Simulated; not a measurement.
Nd I, 60 electrons, occupied as [Xe] 4f4 6s2. Method: Dirac Kohn-Sham, BP86, spin-unpolarised, spherical densities, finite nucleus; open shells are shared between the two j in proportion to 2j + 1; Fermi nuclear charge, rms radius 4.9123 fm; computed with a radial shooting solver on a logarithmic mesh with Libxc functionals.

Unscreened Slater integrals over Kohn-Sham orbitals (cm^-1). Large and small components are both included.

F0(4f7/2,4f7/2): 185840
F2(4f7/2,4f7/2): 83734
F4(4f7/2,4f7/2): 51723
F6(4f7/2,4f7/2): 36991
F0(4f7/2,4f5/2): 187510
F2(4f7/2,4f5/2): 84624
F4(4f7/2,4f5/2): 52294
G2(4f7/2,4f5/2): 84492
G4(4f7/2,4f5/2): 52217
G6(4f7/2,4f5/2): 37352
F0(4f7/2,6s1/2): 58155
G3(4f7/2,6s1/2): 2731.8
F0(4f7/2,5p3/2): 130070
F2(4f7/2,5p3/2): 47960
G2(4f7/2,5p3/2): 29157
G4(4f7/2,5p3/2): 21551
F0(4f5/2,4f5/2): 189220
F2(4f5/2,4f5/2): 85538
F4(4f5/2,4f5/2): 52883
F0(4f5/2,6s1/2): 58244
G3(4f5/2,6s1/2): 2610.1
F0(4f5/2,5p3/2): 130730
F2(4f5/2,5p3/2): 47839
G2(4f5/2,5p3/2): 28731
G4(4f5/2,5p3/2): 21301
F0(6s1/2,6s1/2): 44972
F0(6s1/2,5p3/2): 56320
G1(6s1/2,5p3/2): 4164.6
F0(5p3/2,5p3/2): 112390
F2(5p3/2,5p3/2): 60294

The run behind this took 0.2 s of wall time on one thread (processor not recorded).
